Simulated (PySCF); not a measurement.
PySCF was given this input:
```python
from pyscf import gto, scf, dft

mol = gto.Mole()
mol.atom = '''
    C     0.00128034   -0.21316871   -1.07804677
    Cl   -0.00067229    0.11193254    0.56607046
    H     0.94272613   -0.30818573   -1.57707968
    H    -0.93897920   -0.31565514   -1.57783752
'''
mol.basis = 'sto-3g'
mol.spin = 1
mol.verbose = 3
mol.build()

mf = dft.UKS(mol)
mf.xc = 'wb97x'
mf.kernel()
```

Give the number of basis functions at the level PySCF with WB97X/STO-3G.

16

Predict the nuclear repulsion energy from WB97X/STO-3G.

45.9864 Eh

What is the computed total energy (WB97X/STO-3G)?

-493.9366 Eh

Predict the <S^2> from WB97X/STO-3G.

0.755

Give the dipole moment at the level WB97X/STO-3G.

1.46 D

What is the computed HOMO energy (WB97X/STO-3G)?

-7.12 eV

These values belong to the state on which the SCF converged, which isn't shown to be the lowest.
